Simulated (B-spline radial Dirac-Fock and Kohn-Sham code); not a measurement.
Electron momentum distribution of Bk³⁺: Compton profiles

System: the Bk³⁺ ion, 1s2 2s2 2p6 3s2 3p6 3d10 4s2 4p6 4d10 4f14 5s2 5p6 5d10 5f8 6s2 6p6.

Method: the impulse approximation on relativistic Hartree-Fock (Dirac-Fock) wave functions, averaged over the configuration. Computed with an atomic code on a B-spline grid. pz is in atomic units of momentum; subshell profiles are per electron, for a selection of subshells; open shells are spread over both j values by their weights.

| pz | J total | J 4d5/2 | J 4f7/2 | J 5p1/2 | J 6p3/2 |
| --- | --- | --- | --- | --- | --- |
| 0 | 9.595 | 0.0557 | 0.0433 | 0.139 | 0.394 |
| 0.2 | 9.537 | 0.0557 | 0.0433 | 0.139 | 0.393 |
| 0.3 | 9.458 | 0.0557 | 0.0433 | 0.139 | 0.391 |
| 0.4 | 9.341 | 0.0557 | 0.0433 | 0.139 | 0.384 |
| 0.5 | 9.182 | 0.0557 | 0.0433 | 0.139 | 0.373 |
| 0.6 | 8.982 | 0.0557 | 0.0433 | 0.138 | 0.354 |
| 0.8 | 8.476 | 0.0557 | 0.0433 | 0.138 | 0.300 |
| 1 | 7.893 | 0.0557 | 0.0433 | 0.136 | 0.231 |
| 1.2 | 7.317 | 0.0557 | 0.0433 | 0.134 | 0.162 |
| 1.4 | 6.805 | 0.0557 | 0.0433 | 0.131 | 0.104 |
| 1.6 | 6.377 | 0.0557 | 0.0433 | 0.126 | 0.0637 |
| 1.8 | 6.021 | 0.0557 | 0.0433 | 0.120 | 0.0390 |
| 2 | 5.713 | 0.0557 | 0.0433 | 0.113 | 0.0262 |
| 2.5 | 5.024 | 0.0555 | 0.0433 | 0.0923 | 0.0191 |
| 3 | 4.350 | 0.0551 | 0.0433 | 0.0692 | 0.0184 |
| 4 | 3.196 | 0.0532 | 0.0429 | 0.0318 | 0.00950 |
| 5 | 2.496 | 0.0492 | 0.0420 | 0.0146 | 0.00324 |
| 7 | 1.829 | 0.0353 | 0.0370 | 0.0107 | 0.00188 |
| 10 | 1.170 | 0.0140 | 0.0245 | 0.00521 | 0.000677 |
| 15 | 0.5855 | 0.00269 | 0.00844 | 0.00111 | 0.000202 |
| 20 | 0.3371 | 0.00230 | 0.00248 | 0.000902 | 0.000117 |
| 30 | 0.1376 | 0.00110 | 0.000221 | 0.000135 | 1.56e-05 |
| 40 | 0.06700 | 0.000318 | 2.53e-05 | 6.38e-05 | 1.34e-05 |
| 60 | 0.02227 | 2.67e-05 | < 1e-6 | 4.16e-05 | 5.00e-06 |
| 100 | 0.005451 | < 1e-6 | < 1e-6 | 6.93e-06 | < 1e-6 |

J(0) = 9.595. The 6p3/2 subshell gives the largest part, 16 %.

Mean momentum ⟨p⟩ by subshell (a.u.): 1s1/2 124, 2s1/2 43.9, 2p1/2 56.7, 2p3/2 44.0, 3s1/2 21.5, 3p1/2 25.6, 3p3/2 21.8, 3d3/2 26.2, 3d5/2 25.1, 4s1/2 11.6, 4p1/2 13.0, 4p3/2 11.5, 4d3/2 13.0, 4d5/2 12.5, 4f5/2 13.8, 4f7/2 13.6, 5s1/2 5.90, 5p1/2 6.36, 5p3/2 5.62, 5d3/2 5.75, 5d5/2 5.53, 5f5/2 4.51, 5f7/2 4.39, 6s1/2 2.50, 6p1/2 2.56, 6p3/2 2.15.
